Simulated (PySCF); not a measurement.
**Induced dipoles and field energies**

Compound: C2CuNOS (singlet state).
Cartesian coordinates in Å at the PBE0-D3(BJ)/def2-SVP level; atoms count from 1:
```
atom  x, y, z in Å
Cu1    0.0071   -0.0106    0.7605
C2    -0.0014   -0.0213    2.5678
O3    -0.0054   -0.0350    3.6971
N4     0.0172   -0.0077   -1.0404
C5     0.0205   -0.0096   -2.2310
S6     0.0251   -0.0118   -3.8233
```

Level: wB97X-D/def2-SVPD (PySCF); nuclei fixed, core orbitals frozen in the response. Permanent dipole (-0.036, -0.005, 7.824) D (1 au = 2.5417 D). Static polarisability (au):

```
x    49.67   0.00  -0.43
y     0.00  49.67  -0.16
z    -0.43  -0.16 159.78
```

Only the terms in μ and α are kept: μ(F) = μ + αF and ΔE = −μ·F − ½ F·αF.

(1) What do fields of 0.103 V/Å (0.002 au) along the six axis directions do?

(2) For the field (0.0008, 0.0014, -0.0012) au, what is the induced dipole, and what angle does it make with the field?

(3) At what field along the permanent dipole would the induced dipole along it equal the permanent one, in this linear picture?

(4) What field makes μF equal to kT at 200 K?

(5) A unit point charge sits 8 Å away. Estimate the induction energy −αe²/2R⁴ with the mean polarisability, treating the molecule as a point.

Results:

(1) 
```csv
field along,induced x (D),induced y (D),induced z (D),total size (D),−μ·F (kJ/mol),−½F·αF (kJ/mol)
+x,0.252,0.000,-0.002,7.825,+0.074,-0.261
−x,-0.252,0.000,0.002,7.832,-0.074,-0.261
+y,0.000,0.252,-0.001,7.827,+0.010,-0.261
−y,0.000,-0.252,0.001,7.829,-0.010,-0.261
+z,-0.002,-0.001,0.812,8.636,-16.164,-0.839
−z,0.002,0.001,-0.812,7.012,+16.164,-0.839
```

(2) αF = (0.102, 0.177, -0.489) D, at 30.6° to the field. The polarisability along this direction, F·αF/F², is 89.25 au, against a mean of 86.38 au.

(3) The polarisability along the dipole is 159.78 au, so F = 3.0782 au / 159.78 au = 0.0193 au = 0.99 V/Å; higher-order terms are ignored.

(4) kT = 0.6334 × 10⁻³ Eh, so F = 0.000206 au = 1.06 MV/cm.

(5) R = 15.12 bohr, so the energy is −86.4/(2 × 15.12⁴) Eh = -2.17 kJ/mol. The charge–dipole term at its most favourable orientation, −μe/R², is -35.4 kJ/mol.

Geometry: PBE0-D3(BJ)/def2-SVP; no solvent, vibrations or thermal averaging.

wB97X-D is run here without its empirical dispersion term; that term would change no orbital, density or response property at a fixed geometry.

The TDDFT wB97X-D/def2-SVPD run behind this (6 atoms in its input) needed 55 s of wall time on one thread of AMD EPYC, with a peak memory of 0.69 GiB. The host was shared with other jobs, which can slow a run.
